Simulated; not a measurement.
**Nudged elastic band run: CH₆B₂S**

input.yaml

```yaml
crystal:
  periodic: [false, false, false]
  atoms:
    - { symbol: B, position_ang: [-0.792497, 1.256534, -0.120929] }
    - { symbol: C, position_ang: [-0.363774, -0.016484, 0.681843] }
    - { symbol: B, position_ang: [1.028485, -0.411832, 0.077281] }
    - { symbol: S, position_ang: [1.270884, -1.737158, -1.15981] }
    - { symbol: H, position_ang: [-1.619522, 1.183846, -0.98599] }
    - { symbol: H, position_ang: [-0.264146, 2.312021, 0.088226] }
    - { symbol: H, position_ang: [-0.170819, 0.268095, 1.729522] }
    - { symbol: H, position_ang: [-1.098901, -0.827707, 0.624402] }
    - { symbol: H, position_ang: [2.036782, 0.164088, 0.348948] }
    - { symbol: H, position_ang: [-0.026493, -2.191403, -1.283474] }
basis:
  gaussian: { orbitals: "6-31G" }
hamiltonian:
  xc: r2scan
neb:
  order_check: false
  images: 5
  f_tol: 0.05
  max_iterations: 60
  final_atoms:
    - { symbol: B, position_ang: [-0.83384662, 1.38783546, -0.03483845] }
    - { symbol: C, position_ang: [-0.50041051, 0.07003214, 0.73831864] }
    - { symbol: B, position_ang: [0.71479662, -0.56651952, -0.01732256] }
    - { symbol: S, position_ang: [0.44556605, -2.06468052, -1.03884613] }
    - { symbol: H, position_ang: [-1.80546989, 1.46293448, -0.73179602] }
    - { symbol: H, position_ang: [-0.09316566, 2.32941049, 0.02890421] }
    - { symbol: H, position_ang: [-0.10755632, 0.34505023, 1.73334232] }
    - { symbol: H, position_ang: [-1.35343693, -0.61137121, 0.82756823] }
    - { symbol: H, position_ang: [1.81238147, -0.09805748, 0.01428572] }
    - { symbol: H, position_ang: [1.7211408, -2.25463408, -1.51959696] }
  initial_path:
    images:
      - { positions_ang: [[-0.792497, 1.256534, -0.120929], [-0.363774, -0.016484, 0.681843], [1.028485, -0.411832, 0.077281], [1.270884, -1.737158, -1.15981], [-1.619522, 1.183846, -0.98599], [-0.264146, 2.312021, 0.088226], [-0.170819, 0.268095, 1.729522], [-1.098901, -0.827707, 0.624402], [2.036782, 0.164088, 0.348948], [-0.026493, -2.191403, -1.283474]] }
      - { positions_ang: [[-0.80939631, 1.21622705, -0.14004911], [-0.35375019, 0.01553507, 0.74263235], [0.99326868, -0.47601776, 0.11514163], [1.10210235, -1.82227153, -1.07014265], [-1.62837502, 1.06726273, -0.98238956], [-0.30612998, 2.27906115, -0.00549558], [-0.12273638, 0.36428245, 1.75093877], [-1.10025006, -0.77229409, 0.77828276], [2.02881818, 0.03842374, 0.34967265], [0.19644773, -1.91020881, -1.53857226]] }
      - { positions_ang: [[-0.82629562, 1.1759201, -0.15916921], [-0.34372637, 0.04755414, 0.80342169], [0.95805237, -0.54020353, 0.15300226], [0.93332069, -1.90738506, -0.98047531], [-1.63722803, 0.95067947, -0.97878912], [-0.34811396, 2.2461013, -0.09921716], [-0.07465377, 0.46046989, 1.77235553], [-1.10159913, -0.71688118, 0.93216353], [2.02085436, -0.08724053, 0.35039731], [0.41938846, -1.62901462, -1.79367052]] }
      - { positions_ang: [[-0.84319493, 1.13561315, -0.17828932], [-0.33370256, 0.07957322, 0.86421104], [0.92283605, -0.60438929, 0.19086289], [0.76453904, -1.99249859, -0.89080796], [-1.64608105, 0.8340962, -0.97518868], [-0.39009794, 2.21314146, -0.19293874], [-0.02657115, 0.55665734, 1.7937723], [-1.10294819, -0.66146827, 1.08604429], [2.01289054, -0.21290479, 0.35112196], [0.64232919, -1.34782043, -2.04876878]] }
      - { positions_ang: [[-0.84007883, 1.21968726, -0.13047236], [-0.38927188, 0.07639286, 0.82224691], [0.85348957, -0.59176603, 0.12146774], [0.65821471, -2.01655924, -0.94015402], [-1.69921066, 1.04370896, -0.8940578], [-0.29112051, 2.2518978, -0.11899109], [-0.05356621, 0.48612164, 1.77362897], [-1.18644444, -0.64476925, 0.99988561], [1.94605418, -0.17462235, 0.23884322], [1.00193306, -1.65009164, -1.87237818]] }
      - { positions_ang: [[-0.83696272, 1.30376136, -0.08265541], [-0.44484119, 0.0732125, 0.78028277], [0.7841431, -0.57914278, 0.05207259], [0.55189038, -2.04061988, -0.98950007], [-1.75234028, 1.25332172, -0.81292691], [-0.19214308, 2.29065415, -0.04504344], [-0.08056126, 0.41558593, 1.75348565], [-1.26994069, -0.62807023, 0.91372692], [1.87921783, -0.13633992, 0.12656447], [1.36153693, -1.95236286, -1.69598757]] }
      - { positions_ang: [[-0.83384662, 1.38783546, -0.03483845], [-0.50041051, 0.07003214, 0.73831864], [0.71479662, -0.56651952, -0.01732256], [0.44556605, -2.06468052, -1.03884613], [-1.80546989, 1.46293448, -0.73179602], [-0.09316566, 2.32941049, 0.02890421], [-0.10755632, 0.34505023, 1.73334232], [-1.35343693, -0.61137121, 0.82756823], [1.81238147, -0.09805748, 0.01428572], [1.7211408, -2.25463408, -1.51959696]] }
```

Command:

```bash
$ dft run input.yaml --threads 1 --pin off --max-ram 2048MiB --backend cpu --events-out ev --progress --plain --runs-dir out
```

Output, in part (warnings, iteration lines, the closing report on the highest movable image, with atoms numbered from 0):

```
NEB end point (image 0): max|allowed force component| = 7.295e-3 eV/Å (the criterion of neb.relax_end_points is 1.000e-2)
NEB end point (image 6): max|allowed force component| = 3.860e-3 eV/Å (the criterion of neb.relax_end_points is 1.000e-2)
NEB iter   1: max|band force component| = 1.776e1 eV/Å  barrier→ = 4.1975 eV  barrier← = 4.1889 eV  Δτ_max = 0.1962 Å  (162 SCF iters)
NEB iter   2: max|band force component| = 5.809e0 eV/Å  barrier→ = 1.0265 eV  barrier← = 1.0179 eV  Δτ_max = 0.1369 Å  (139 SCF iters)
NEB iter   3: max|band force component| = 2.890e0 eV/Å  barrier→ = 0.8762 eV  barrier← = 0.8676 eV  Δτ_max = 0.1797 Å  (127 SCF iters)
NEB iter   4: max|band force component| = 6.868e-1 eV/Å  barrier→ = 0.7773 eV  barrier← = 0.7687 eV  Δτ_max = 0.0753 Å  (132 SCF iters)
NEB iter   5: max|band force component| = 2.469e-1 eV/Å  barrier→ = 0.7804 eV  barrier← = 0.7718 eV  CI = image 3  Δτ_max = 0.0235 Å  (126 SCF iters)
NEB iter   6: max|band force component| = 9.955e-2 eV/Å  barrier→ = 0.7791 eV  barrier← = 0.7705 eV  CI = image 3  Δτ_max = 0.0239 Å  (123 SCF iters)
NEB iter   7: max|band force component| = 6.685e-2 eV/Å  barrier→ = 0.7791 eV  barrier← = 0.7705 eV  CI = image 3  Δτ_max = 0.0311 Å  (116 SCF iters)
NEB iter   8: max|band force component| = 4.420e-2 eV/Å  barrier→ = 0.7791 eV  barrier← = 0.7705 eV  CI = image 3  Δτ_max = 0.0000 Å  (236 SCF iters)
Total energy: -13317.83793236 eV, -489.4215168595 hartree
Atom 0 at    -0.844555     1.175729    -0.145388 Å, force    -0.000674     0.001612    -0.001667 eV/Å
Atom 1 at    -0.324929     0.073575     0.846829 Å, force     0.003361    -0.000655    -0.002768 eV/Å
Atom 2 at     0.935294    -0.568846     0.196922 Å, force    -0.000090    -0.001026     0.001714 eV/Å
Atom 3 at     0.797815    -2.149470    -0.880263 Å, force    -0.001910     0.003613    -0.002140 eV/Å
Atom 4 at    -1.630582     0.889569    -1.003012 Å, force     0.000381    -0.000147    -0.000063 eV/Å
Atom 5 at    -0.430966     2.297743    -0.081919 Å, force    -0.001591     0.000087     0.002071 eV/Å
Atom 6 at    -0.022224     0.553112     1.789544 Å, force    -0.000260     0.000510     0.001058 eV/Å
Atom 7 at    -1.098126    -0.693183     0.986256 Å, force    -0.000692    -0.000633    -0.000333 eV/Å
Atom 8 at     2.027993    -0.110088     0.353557 Å, force     0.000607    -0.000266    -0.000962 eV/Å
Atom 9 at     0.590279    -1.468141    -2.062506 Å, force     0.000869    -0.003096     0.003091 eV/Å
Dipole moment:    -0.122737     0.364009     0.094214 e Å
```

The forces met the threshold. A vibrational analysis at the climbing image gives 2 clearly imaginary modes (576i, 84i cm⁻¹): a point of higher order, so a lower path passes nearby. Limits of this set-up: no polarisation functions.

Final band (atoms are numbered from 1 in the order of the input):

```json
{"image": "0", "path coordinate (Å)": "0.00", "energy (eV)": "0.00", "dihedral H9–B3–S4–H10 (°)": "-179"}
{"image": "1", "path coordinate (Å)": "0.73", "energy (eV)": "0.01", "dihedral H9–B3–S4–H10 (°)": "-177"}
{"image": "2", "path coordinate (Å)": "1.46", "energy (eV)": "0.32", "dihedral H9–B3–S4–H10 (°)": "-143"}
{"image": "3", "path coordinate (Å)": "2.20", "energy (eV)": "0.78", "dihedral H9–B3–S4–H10 (°)": "-91"}
{"image": "4", "path coordinate (Å)": "2.94", "energy (eV)": "0.36", "dihedral H9–B3–S4–H10 (°)": "-41"}
{"image": "5", "path coordinate (Å)": "3.68", "energy (eV)": "0.03", "dihedral H9–B3–S4–H10 (°)": "-3"}
{"image": "6", "path coordinate (Å)": "4.43", "energy (eV)": "0.01", "dihedral H9–B3–S4–H10 (°)": "1"}
```

Run time: 2.9 min on 1 CPU thread of a shared host.
